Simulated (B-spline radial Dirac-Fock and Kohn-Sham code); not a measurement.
## M3 emission of Rf

System: the free rutherfordium atom, [Rn] 5f14 6d2 7s2 (predicted ground configuration).

Input file task.json (cfg lists n, l and occupation; rrms is the nuclear radius in fm):

```json
{"items": [{
  "Z": 104,
  "q": 0,
  "cfg": [[1, 0, 2], [2, 0, 2], [2, 1, 6], [3, 0, 2], [3, 1, 6], [3, 2, 10], [4, 0, 2], [4, 1, 6], [4, 2, 10], [4, 3, 14], [5, 0, 2], [5, 1, 6], [5, 2, 10], [5, 3, 14], [6, 0, 2], [6, 1, 6], [6, 2, 2], [7, 0, 2]],
  "A": 267,
  "rrms": 5.9532,
  "do": ["binding", "quiet", "decay"],
  "holes": ["K", "L1", "L2", "L3", "M1", "M2", "M3", "M4", "M5", "N1", "N2", "N3", "N4", "N5", "N6", "N7"]
}]}
```

Run with: `python xray_run.py task.json out`

Level of theory: independent-particle radiative and Coulomb Auger rates from relativistic LDA hole-state orbitals, with Dirac-Fock energies; a radial atomic solver.

```tsv
line	multipole	energy (eV)	rate (s⁻¹)	share (%)
M3-M4	E1	702.6	3.15e+11	0.0709
M3-M5	E1	1015.3	9.31e+12	2.09
M3-N1	E1	3761.7	7.28e+13	16.4
M3-N2	E2	3978.5	2.83e+11	0.0636
M3-N3	E2	4451.7	2.47e+11	0.0555
M3-N4	E1	4788.8	3.20e+13	7.20
Mγ (M3-N5)	E1	4870.8	2.31e+14	52.0
M3-N6	E2	5315.8	7.55e+11	0.170
M3-N7	E2	5338.4	4.50e+12	1.01
M3-O1	E1	5484.6	1.98e+13	4.45
M3-O2	E2	5577.6	7.11e+10	0.0160
M3-O3	E2	5702.0	7.64e+10	0.0172
M3-O4	E1	5838.8	7.96e+12	1.79
M3-O5	E1	5857.3	5.92e+13	13.3
M3-P1	E1	5949.5	4.10e+12	0.922
M3-O6	E2	6012.8	7.53e+10	0.0169
M3-O7	E2	6015.7	4.55e+11	0.102
M3-Q1	E1	6028.8	4.92e+11	0.111
M3-P4	E1	6030.9	1.17e+11	0.0263
M3-P5	E1	6031.5	8.00e+11	0.180
```

The listed lines hold 100.0 % of the radiative rate. The radiative width is 0.293 eV in the length form and 0.292 eV in the velocity form; the two differ because the transition energies are not eigenvalue differences of the potential that gave the orbitals.

Values without a named source are computed, but for edge energies of neutral atoms, which are taken from tables.
